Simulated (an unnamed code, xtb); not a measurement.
**Relative energy of two structures of H4In2NO**

We compare I, a doublet given by its coordinates, with II, a doublet given by its coordinates. Both are isolated molecules in the gas phase, relaxed with PBE0-D3(BJ)/def2-SVP.

I (Å):

```yaml
atoms:
  - { symbol: In, position_ang: [-3.1090, 1.4154, -2.0725] }
  - { symbol: In, position_ang: [-3.4695, 2.1920, 1.7379] }
  - { symbol: N, position_ang: [-1.2688, -0.0990, -1.6655] }
  - { symbol: O, position_ang: [-2.8397, 1.4838, -0.0344] }
  - { symbol: H, position_ang: [-0.3280, 0.1514, -1.9647] }
  - { symbol: H, position_ang: [-1.3839, -1.1060, -1.7599] }
  - { symbol: H, position_ang: [-1.4012, 0.1704, -0.6793] }
  - { symbol: H, position_ang: [-2.2700, 2.6991, -2.9849] }
```

Close contacts (Å): In1–N3 2.42, In1–O4 2.06, In2–O4 2.01, In1–H8 1.78, N3–H5 1.02, N3–H6 1.02, N3–H7 1.03.

II (Å):

```json
{"atom": "In", "x (Å)": "-2.2274", "y (Å)": "-0.4256", "z (Å)": "-1.7207"}
{"atom": "In", "x (Å)": "-2.4544", "y (Å)": "2.8266", "z (Å)": "-0.3626"}
{"atom": "N", "x (Å)": "-1.1812", "y (Å)": "0.8431", "z (Å)": "-0.2183"}
{"atom": "O", "x (Å)": "-3.4961", "y (Å)": "1.3416", "z (Å)": "-1.6365"}
{"atom": "H", "x (Å)": "-1.2208", "y (Å)": "0.4446", "z (Å)": "0.7228"}
{"atom": "H", "x (Å)": "-0.1828", "y (Å)": "0.9592", "z (Å)": "-0.4108"}
{"atom": "H", "x (Å)": "-1.3268", "y (Å)": "-0.3604", "z (Å)": "-3.2524"}
{"atom": "H", "x (Å)": "-4.2866", "y (Å)": "1.4793", "z (Å)": "-2.1687"}
```

Close contacts (Å): In1–N3 2.23, In1–O4 2.18, In2–N3 2.36, In2–O4 2.22, In1–H7 1.78, N3–H5 1.02, N3–H6 1.02, O4–H8 0.96.

Energies in hartree; the thermal terms are from PBE0-D3(BJ)/def2-SVP harmonic frequencies (ideal gas, rigid rotor, one conformer each, 298.15 K, 1 atm) and include the zero-point energy:

|  | I | II |
| --- | --- | --- |
| E, CCSD(T)/def2-SVP | −510.566740 | −510.588305 |
| E, MP2/def2-SVP | −510.516907 | −510.537156 |
| E, MP2/def2-TZVPP | −511.190710 | −511.208659 |
| zero-point energy | 0.045833 | 0.044693 |
| H(298 K) − E | 0.054560 | 0.052896 |
| G(298 K) − E | 0.009494 | 0.010288 |

Correct the CCSD(T) difference for the basis set by the MP2 change, then work out ΔE, ΔE₀, ΔH and ΔG for I → II in kcal/mol (1 Eh = 627.51 kcal/mol) and the equilibrium ratio [II]/[I].

1. Differences II − I: CCSD(T) −0.021565, MP2 in the small set −0.020249, MP2 in the large set −0.017949 Eh.
2. ΔE = −0.021565 + (−0.017949 − (−0.020249)) = −0.019265 Eh = −12.09 kcal/mol.
3. ΔE₀ = ΔE + ΔZPE = −0.019265 + (−0.001140) Eh = −12.80 kcal/mol.
4. ΔH = ΔE + (−0.001664) Eh = −13.13 kcal/mol.
5. ΔG = ΔE + (+0.000794) Eh = −11.59 kcal/mol, so ΔS = (ΔH − ΔG)/T = −21.6 J/(mol K).
6. kT = 0.9442 mEh, so K = [II]/[I] = exp(−ΔG/kT) = exp(+19.56) ≈ 3.1 × 10^8.

Structure II is favoured at this temperature. An error of 1 kcal/mol in ΔG would change K by a factor of 5.4. Mirror images and further conformers aren't counted.

Other levels gave ΔE = −14.1 (PBE0-D3(BJ)/def2-SVP); −16.9 (HF/def2-SVP); −12.7 (MP2/def2-SVP); −13.5 (CCSD(T)/def2-SVP) kcal/mol. Open shells are spin-unrestricted. The correlated steps freeze 10 core orbitals; the filled d shell of In is correlated, in a basis made for valence electrons. Atoms past krypton carry core potentials in the def2 sets, without spin–orbit terms. Programs: unnamed code.

The unnamed code was a development build.
